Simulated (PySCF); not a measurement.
**Substituent effects on chemical shifts**

Parent skeleton `[CH:1]1=[CH:2][O:3][AlH2-:4][O+:5]=[CH:6]1`; one hydrogen on atom 1 is replaced by X. Hydrogens on one atom are averaged.

- PBE0/pcSseg-1 with gauge-including orbitals
- coordinates at the PBE0-D3(BJ)/def2-SVP level
- code: PySCF
- non-relativistic, one conformer, fast rotation and ring inversion assumed for equivalent nuclei, no solvent model

Chemical shifts δ = σref − σ; TMS for ¹³C (184.41 ppm), ¹H (31.27 ppm); ¹⁷O (334.56 ppm) against H2O; ²⁷Al (489.28 ppm) vs AlH4-, all at this level.

Parent (X = H): C1 107.9, C2 190.4, O3 317.6, Al4 48.3, O5 317.6, C6 190.4, H(C2) 8.12, H(Al4) 4.40, H(C6) 8.12 ppm. Effects are Δδ = δ(X) − δ(H), positive for deshielding.

Task: Give Δδ (ppm) for X = CH2CF3, CF=CF2, tBu, B(OH)2, CCl3, COCF3, OSiH3, OiPr, SO2CF3.

Result: 
```tsv
X	SMILES	C1	C2	O3	Al4	O5	C6	H(C2)	H(Al4)	H(C6)
CH2CF3	FC(F)(F)CC1=C[O][AlH2-][O+]=C1	+0.8	+2.2	+1.4	-0.4	+1.4	+2.2	+0.09	+0.03	+0.09
CF=CF2	FC(F)=C(F)C1=C[O][AlH2-][O+]=C1	+3.0	-0.1	+3.8	+0.7	+4.4	-0.4	+0.35	+0.05	+0.28
tBu	CC(C)(C)C1=C[O][AlH2-][O+]=C1	+17.3	+0.0	-11.3	-1.5	-11.3	+0.0	+0.24	+0.00	+0.24
B(OH)2	OB(O)C1=C[O][AlH2-][O+]=C1	-0.2	+8.3	+10.4	-1.3	+10.4	+8.3	+0.57	+0.00	+0.57
CCl3	ClC(Cl)(Cl)C1=C[O][AlH2-][O+]=C1	+20.1	+1.3	+0.3	+0.8	+0.3	+1.3	+0.86	+0.02	+0.86
COCF3	O=C(C1=C[O][AlH2-][O+]=C1)C(F)(F)F	+9.1	+7.6	+26.0	+1.8	+26.0	+7.6	+1.08	+0.06	+1.08
OSiH3	[SiH3]OC1=C[O][AlH2-][O+]=C1	+34.9	-8.9	-28.3	-0.3	-28.3	-8.9	+0.11	-0.03	+0.11
OiPr	CC(C)OC1=C[O][AlH2-][O+]=C1	+34.7	-1.4	-20.8	-0.5	-20.8	-1.4	+0.11	-0.02	+0.11
SO2CF3	O=S(=O)(C1=C[O][AlH2-][O+]=C1)C(F)(F)F	+10.8	+4.8	+22.1	+2.5	+22.1	+4.8	+0.62	+0.08	+0.62
```

Task: Which position responds most, and to which substituents?

Result: O3: from -28.3 ppm with OSiH3 to +26.0 ppm with COCF3.

Unscaled 17O shifts of doubly bonded oxygen tend to come out too high, by tens of ppm or more. Experimental scales use liquid or dissolved standards, which lie at an offset from isolated H2O (liquid H2O: subtract about 36 ppm).

Run times: 10 timed runs behind this (PBE0/pcSseg-1 NMR shielding; inputs of 11 to 23 atoms) needed 13 to 93 s of wall time each (median 46 s), on one thread of various Arm Neoverse processors (where recorded). Some hosts were shared with other jobs.
